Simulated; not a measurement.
Ta, 73 electrons, occupied as [Xe] 4f14 5d3 6s2.

All-electron calculation, Dirac Kohn-Sham, PBE, spin-unpolarised, spherical densities, finite nucleus; open shells fill j = l - 1/2 first; Fermi nuclear charge, rms radius 5.3507 fm. Program: a radial shooting solver on a logarithmic mesh with Libxc functionals.

Energy parts (hartree):
| part | energy |
|---|---|
| total | -15623.6387 |
| kinetic | 17531.1382 |
| electron-nucleus | -38961.7491 |
| Hartree | 6124.2911 |
| exchange-correlation | -317.3188 |

Orbitals (lengths in bohr, moments of r in powers of bohr; r(max) is where P^2 peaks; r(90%) holds 90 % of the orbital's charge):
\begin{tabular}{lrrrr}
orbital & occ. & eigenvalue (hartree) & r(max) & r(90%) \\ \hline
1s1/2 & 2 & -2471.527 & 0.01168 & 0.0340 \\
2s1/2 & 2 & -424.3594 & 0.06705 & 0.122 \\
2p1/2 & 2 & -405.6328 & 0.04993 & 0.108 \\
2p3/2 & 4 & -358.9562 & 0.05666 & 0.118 \\
3s1/2 & 2 & -97.19616 & 0.1889 & 0.300 \\
3p1/2 & 2 & -88.85574 & 0.1770 & 0.292 \\
3p3/2 & 4 & -78.80717 & 0.1908 & 0.312 \\
3d3/2 & 4 & -64.69791 & 0.1497 & 0.285 \\
3d5/2 & 6 & -62.50912 & 0.1535 & 0.291 \\
4s1/2 & 2 & -19.80228 & 0.4294 & 0.659 \\
4p1/2 & 2 & -16.36071 & 0.4295 & 0.676 \\
4p3/2 & 4 & -14.04717 & 0.4587 & 0.724 \\
4d3/2 & 4 & -8.38633 & 0.4564 & 0.775 \\
4d5/2 & 6 & -7.96130 & 0.4657 & 0.792 \\
5s1/2 & 2 & -2.66095 & 0.9898 & 1.59 \\
5p1/2 & 2 & -1.66541 & 1.066 & 1.79 \\
5p3/2 & 4 & -1.34477 & 1.152 & 1.95 \\
4f5/2 & 6 & -0.93035 & 0.4388 & 1.06 \\
4f7/2 & 8 & -0.85754 & 0.4439 & 1.08 \\
6s1/2 & 2 & -0.19652 & 2.783 & 4.94 \\
5d3/2 & 3 & -0.13745 & 1.558 & 3.63 \\
5d5/2 & 0 & -0.11645 & 1.614 & 3.85 \\
6p1/2 & 0 & -0.06124 & 3.635 & 7.15 \\
6p3/2 & 0 & -0.04566 & 4.025 & 7.98 \\
\end{tabular}

The highest occupied level is 5d3/2 at -3.740 eV. For comparison, the ionisation energy in NIST's Atomic Spectra Database is 7.550 eV (measured). In exact Kohn-Sham theory the highest level is minus the ionisation energy, but local and semilocal functionals leave it too shallow, through self-interaction and a potential that decays too fast; potentials with the right tail come closer. The density falls to 0.001 e/bohr^3 at r = 4.89 bohr. Summed over all electrons, <r^2> = 71.09 bohr^2, which gives a Langevin (diamagnetic) susceptibility term of -56.3 x 10^-6 cm^3/mol. The electron density at the nucleus is 1.313e+06 e/bohr^3.

Beside tabulated values, note that spin-unpolarised runs miss the spin-polarisation part of the exchange energy of open shells.

Timing: the calculation behind this took 0.17 s on one thread (processor not recorded).
